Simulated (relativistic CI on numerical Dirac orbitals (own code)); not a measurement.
**Electric-dipole lines of Rf66+**

Method of calculation: Dirac-Coulomb-Breit CI, KLI orbitals optimised for each configuration, a model potential for QED, unscaled Slater integrals (own radial code, finite nucleus).

Configuration list (outside the closed core [Ar] 3d10): 4s2 4p6 4d2, 4s2 4p6 4d 4f, 4s2 4p5 4d3, 4s2 4p5 4d2 4f, 4s 4p6 4d3, 4s 4p6 4d2 4f, 4s2 4p6 4f 5s, 4s2 4p6 4d 5s, 4s2 4p6 4d 5p, 4s2 4p6 4f2, 4s2 4p5 4f3, 4s 4p6 4f3, 4s2 4p6 4f 5p, 4s2 4p5 4f2 5p, 4s 4p6 4f2 5p. Double excitations out of closed p, d and f shells are left out; levels of such configurations are missing from the list, as are those of other unlisted configurations, and high levels can miss mixing partners.

```
λ vac (nm)                   Lower                      Upper   A (s⁻¹)  log gf  S velocity/length
    2.6031    4s2 4p6 4d2 3F_2 [1]   4s2 4p6 4d 4f 3G°_3 [40]  6.04e+12    0.63               0.89
    2.6226    4s2 4p6 4d2 3F_2 [1]   4s2 4p6 4d 4f 3F°_3 [39]  2.01e+12    0.16               0.89
    2.6493    4s2 4p6 4d2 3F_3 [3]   4s2 4p6 4d 4f 3F°_3 [80]  3.58e+12    0.42               0.86
    2.6555    4s2 4p6 4d2 3F_3 [3]   4s2 4p6 4d 4f 3G°_4 [79]  3.20e+12    0.48               0.91
    2.6579    4s2 4p6 4d2 3P_1 [5]   4s2 4p6 4d 4f 3P°_0 [86]  5.73e+12   -0.22               0.90
    2.6579    4s2 4p6 4d2 3P_0 [2]   4s2 4p6 4d 4f 3D°_1 [43]  5.74e+12    0.26               0.89
    2.6662    4s2 4p6 4d2 3P_1 [5]   4s2 4p6 4d 4f 3P°_1 [84]  4.64e+12    0.17               0.88
    2.6662    4s2 4p6 4d2 3P_2 [4]   4s2 4p6 4d 4f 3D°_2 [83]  4.20e+12    0.35               0.87
    2.6816    4s2 4p6 4d2 3P_1 [5]   4s2 4p6 4d 4f 3D°_2 [83]  1.67e+12   -0.04               0.87
    2.6865    4s2 4p6 4d2 3P_2 [4]   4s2 4p6 4d 4f 3F°_3 [80]  3.01e+12    0.36               0.88
    2.7091    4s2 4p6 4d2 1G_4 [6]   4s2 4p6 4d 4f 3G°_4 [79]  2.86e+12    0.45               0.82
    2.7114    4s2 4p6 4d2 1G_4 [6]   4s2 4p6 4d 4f 1H°_5 [78]  4.53e+12    0.74               0.94
    2.7247    4s2 4p6 4d2 3F_2 [1]   4s2 4p6 4d 4f 3F°_2 [37]  4.64e+12    0.41               0.87
    2.7429  4s2 4p5 4d3 3P°_1 [11]  4s2 4p5 4d2 4f 3D_2 [121]  2.85e+12    0.21               0.91
    2.7468  4s2 4p5 4d3 3F°_3 [13]  4s2 4p5 4d2 4f 3F_3 [123]  2.45e+12    0.29               0.86
    2.7492  4s2 4p5 4d3 3F°_3 [13]  4s2 4p5 4d2 4f 3G_4 [122]  3.22e+12    0.52               0.97
    2.7492  4s2 4p5 4d3 3H°_6 [21]  4s2 4p5 4d2 4f 3I_7 [196]  1.93e+12    0.52               0.91
    2.7526  4s2 4p5 4d3 3D°_2 [10]  4s2 4p5 4d2 4f 3F_3 [116]  2.64e+12    0.32               0.96
    2.7592  4s2 4p5 4d3 3D°_2 [10]  4s2 4p5 4d2 4f 3D_2 [115]  1.56e+12   -0.05               0.84
    2.7618  4s2 4p5 4d3 3G°_5 [19]  4s2 4p5 4d2 4f 3I_6 [192]  2.60e+12    0.59               0.92
    2.7684  4s2 4p5 4d3 3G°_3 [23]  4s2 4p5 4d2 4f 3H_4 [191]  1.74e+12    0.26               0.90
    2.7980    4s2 4p6 4d2 1D_2 [8]    4s2 4p5 4d3 1P°_1 [101]  2.92e+12    0.01               0.76
    2.8057  4s2 4p5 4d3 5F°_3 [14]  4s2 4p5 4d2 4f 3F_4 [161]  9.76e+11    0.02               0.96
    2.8457    4s2 4p6 4d2 3F_4 [7]    4s2 4p5 4d3 3D°_3 [100]  3.77e+12    0.51               0.83
    2.8577    4s2 4p6 4d2 3F_3 [3]     4s2 4p5 4d3 3D°_2 [75]  3.02e+12    0.27               0.82
    2.8587    4s2 4p6 4d2 1G_4 [6]     4s2 4p5 4d3 1F°_3 [77]  3.98e+12    0.53               0.85
    2.8795    4s2 4p6 4d2 3P_2 [4]     4s2 4p5 4d3 3S°_1 [76]  3.01e+12    0.05               0.77
    2.8821    4s2 4p6 4d2 1D_2 [8]    4s2 4p5 4d3 3D°_3 [100]  1.23e+12    0.03               0.73
    2.8878    4s2 4p6 4d2 1D_2 [8]     4s2 4p5 4d3 3D°_1 [99]  2.07e+12   -0.11               0.81
    2.8880    4s2 4p6 4d2 3F_4 [7]     4s2 4p5 4d3 3F°_4 [98]  4.61e+12    0.72               0.79
    2.8899    4s2 4p6 4d2 3F_3 [3]     4s2 4p5 4d3 3F°_4 [74]  7.07e+11   -0.10               0.94
    2.9005    4s2 4p6 4d2 1S_0 [9]    4s2 4p5 4d3 1P°_1 [101]  2.82e+12    0.03               0.75
    2.9010    4s2 4p6 4d2 3P_2 [4]     4s2 4p5 4d3 3D°_2 [75]  1.09e+12   -0.16               0.77
    2.9027    4s2 4p6 4d2 3F_2 [1]     4s2 4p5 4d3 3D°_1 [35]  3.16e+12    0.08               0.79
    2.9535    4s2 4p6 4d2 1G_4 [6]     4s2 4p5 4d3 3F°_4 [74]  2.11e+12    0.40               0.72
    2.9560    4s2 4p6 4d2 3F_3 [3]     4s2 4p5 4d3 3F°_3 [67]  1.50e+12    0.14               0.74
    2.9608    4s2 4p6 4d2 1D_2 [8]     4s2 4p5 4d3 3D°_3 [97]  1.64e+12    0.18               0.84
    2.9682    4s2 4p6 4d2 1D_2 [8]     4s2 4p5 4d3 3P°_2 [96]  3.22e+12    0.33               0.86
    2.9771    4s2 4p6 4d2 3P_1 [5]     4s2 4p5 4d3 1D°_2 [72]  1.20e+12   -0.10               0.79
    3.0395    4s2 4p6 4d2 3P_2 [4]   4s2 4p6 4d 4f 3F°_3 [64]  6.67e+11   -0.19               0.67
    3.0407    4s2 4p6 4d2 1G_4 [6]     4s2 4p5 4d3 1H°_5 [66]  5.24e+11   -0.10               0.65
    3.0545    4s2 4p6 4d2 3F_2 [1]     4s2 4p5 4d3 3G°_3 [29]  5.97e+11   -0.23               0.53
    3.0734    4s2 4p6 4d2 3F_3 [3]     4s2 4p5 4d3 3G°_4 [60]  7.41e+11   -0.02               0.74
    3.0743    4s2 4p6 4d2 3F_4 [7]     4s2 4p5 4d3 3G°_5 [93]  2.27e+12    0.55               0.89
    3.3620    4s2 4p6 4d2 3F_4 [7]   4s2 4p6 4d 4f 3G°_5 [87]  4.09e+11   -0.12               1.23
```

Terms are leading LS components. Brackets give the number of a level in order of energy, since labels repeat. The list gives strong lines, with weight on those to low levels, among the lowest 200 of 1718 levels, so that lines to higher ones, which can be the strongest, are missing. Levels whose partners in the same complex of configurations lie outside the list can be far off, and so can their lines. Rates are taken at the computed energies, electric ones in the length gauge. A velocity-to-length ratio far from 1 marks an uncertain rate.

At this charge energies of transitions that change n are usually good to better than 1 %, and those within a shell (Δn = 0) to a few per cent.

LS names give the leading component of a level, which can be under half, so a name can repeat, a term be missing and a line seem to break the LS rules.

Cost: the calculation behind this needed 1.1 s of wall time on one thread of Arm Neoverse V2. The host was shared with other jobs.
